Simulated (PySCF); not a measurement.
Bonds (- single, = double, # triple, : aromatic): O1-B2 1.354 Å, B2-O3 1.350 Å, B2-Ge4 2.078 Å, Ge4-C5 2.007 Å, C5-F6 1.332 Å, C5-F7 1.339 Å, C5-F8 1.367 Å. O1 carries H9; O3 carries H10; Ge4 carries H11, H12.

Geometry: PBE0-D3(BJ)/def2-SVP; GIAO shifts from PySCF 2.14.0 with density-fitted response routines, gas phase, non-relativistic, averaged over equivalent atoms.

At PBE0/pcSseg-1 (180 basis functions, 80 s wall time (65 s CPU) on 1 thread of an Intel Xeon, shared host):
```csv
atoms,δ (ppm)
O1/O3,157.1
B2,30.4
Ge4,-251.9
C5,140.1
F6/F7/F8,-60.6
H9/H10,5.35
H11/H12,4.07
```

δ = σ(ref) − σ, references computed at the same level: ¹⁷O (334.56 ppm) vs H2O; BF3·OEt2 for ¹¹B (100.73 ppm); ⁷³Ge (1330.28 ppm) vs GeMe4; ¹³C (184.41 ppm), ¹H (31.27 ppm) against TMS; ¹⁹F (177.25 ppm) vs CFCl3.

Question: What do these become at HF/pcSseg-1?

Answer: 
```csv
atoms,δ at HF/pcSseg-1,change
O1/O3,129.4,-27.7
B2,33.8,+3.4
Ge4,-204.7,+47.2
C5,121.9,-18.2
F6/F7/F8,-41.2,+19.4
H9/H10,5.30,-0.05
H11/H12,3.95,-0.12
```

Shifts are taken against calculated references (same method and geometry level): ¹⁷O (σref 333.31) against H2O; BF3·OEt2 for ¹¹B (σref 115.29); GeMe4 for ⁷³Ge (σref 1497.88); ¹³C (σref 190.85) and ¹H (σref 31.69) vs TMS; CFCl3 for ¹⁹F (σref 246.35).

The largest change is at Ge4 (germanium bonded to C, B, 2 H). Cost: 180 basis functions, 31 s wall time on 1 thread of an Intel Xeon, shared host.

Relativistic effects, spin–orbit coupling among them, are left out; they matter for Ge and for the light atoms bonded to it. Unscaled 19F shifts against computed CFCl3 carry errors that often reach 10 to 50 ppm. Experimental scales use liquid or dissolved standards, which lie at an offset from isolated H2O (liquid H2O: subtract about 36 ppm).
